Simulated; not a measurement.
Program: an electronic-structure code.

Input:

```yaml
crystal:
  periodic: [false, false, false]
  atoms:
    - { symbol: O, position_ang: [0.06613, 1.501921, -1.077128] }
    - { symbol: C, position_ang: [0.157174, 0.87572, 0.187756] }
    - { symbol: C, position_ang: [0.080309, -0.558878, 0.266433] }
    - { symbol: Si, position_ang: [0.43562, -2.21567, 0.238334] }
    - { symbol: H, position_ang: [-0.246527, 0.81253, -1.694171] }
    - { symbol: H, position_ang: [-0.669981, 1.227129, 0.873198] }
    - { symbol: H, position_ang: [1.079979, 1.241135, 0.707235] }
    - { symbol: H, position_ang: [-0.902693, -2.883888, 0.498343] }
basis:
  gaussian: { orbitals: def2-SVP }
hamiltonian:
  xc: pbe
neb:
  order_check: false
  images: 5
  f_tol: 0.05
  max_iterations: 3
  initial_path: idpp
  final_atoms:
    - { symbol: O, position_ang: [0.06613, 1.501921, -1.077128] }
    - { symbol: C, position_ang: [0.157174, 0.87572, 0.187756] }
    - { symbol: C, position_ang: [0.080309, -0.558878, 0.266433] }
    - { symbol: Si, position_ang: [0.43562, -2.21567, 0.238334] }
    - { symbol: H, position_ang: [-0.246527, 0.81253, -1.694171] }
    - { symbol: H, position_ang: [-0.669981, 1.227129, 0.873198] }
    - { symbol: H, position_ang: [1.079979, 1.241135, 0.707235] }
    - { symbol: H, position_ang: [-0.902693, -2.883888, 0.498343] }
```

Run as:

```bash
$ dft run input.yaml --threads 1 --pin off --max-ram 2048MiB --backend cpu --events-out ev --progress --plain --runs-dir out
```

**Question.** What does the program answer?

**Answer.** The input was rejected before any iteration.

```
Error: invalid value for `neb.final_atoms`: is identical to crystal.atoms — the two endpoints must differ for a path to exist
```

Cost: the PBE/def2-SVP path search behind this (8 atoms in its input) lasted 0.08 s of wall time on one thread of Intel Xeon at 2.5 GHz (Skylake/Cascade Lake). The host was shared, so the time is rough. The program was a development build.
